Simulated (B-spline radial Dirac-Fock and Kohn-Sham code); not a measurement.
## Magnetic form factor of the 5d shell of Rf³²⁺

System: rutherfordium as Rf³²⁺ in the configuration [Xe] 4f14 5d4 (predicted ground configuration).

Calculated with a radial B-spline solver, using Dirac-Fock orbitals of the configuration average with a finite nucleus. ⟨j_K⟩ is the integral of the 5d radial density with the spherical Bessel function j_K(4πsr), s = sin θ/λ.

```tsv
s (Å⁻¹)	⟨j0⟩	⟨j2⟩	⟨j4⟩
0	1.0000	0.0000	0.0000
0.05	0.9925	0.0030	0.0000
0.1	0.9704	0.0118	0.0000
0.15	0.9345	0.0259	0.0002
0.2	0.8860	0.0446	0.0007
0.25	0.8267	0.0670	0.0017
0.3	0.7587	0.0918	0.0034
0.35	0.6843	0.1180	0.0060
0.4	0.6058	0.1441	0.0096
0.45	0.5256	0.1690	0.0146
0.5	0.4460	0.1916	0.0207
0.6	0.2966	0.2262	0.0369
0.7	0.1707	0.2430	0.0571
0.8	0.0755	0.2407	0.0792
0.9	0.0129	0.2212	0.1005
1	-0.0201	0.1890	0.1184
1.1	-0.0293	0.1496	0.1306
1.2	-0.0221	0.1086	0.1359
1.4	0.0141	0.0389	0.1255
1.6	0.0469	-0.0006	0.0949
```

Radial moments of the shell: ⟨r²⟩ = 0.4063, ⟨r⁴⟩ = 0.2286, ⟨r⁶⟩ = 0.1625 in powers of bohr.
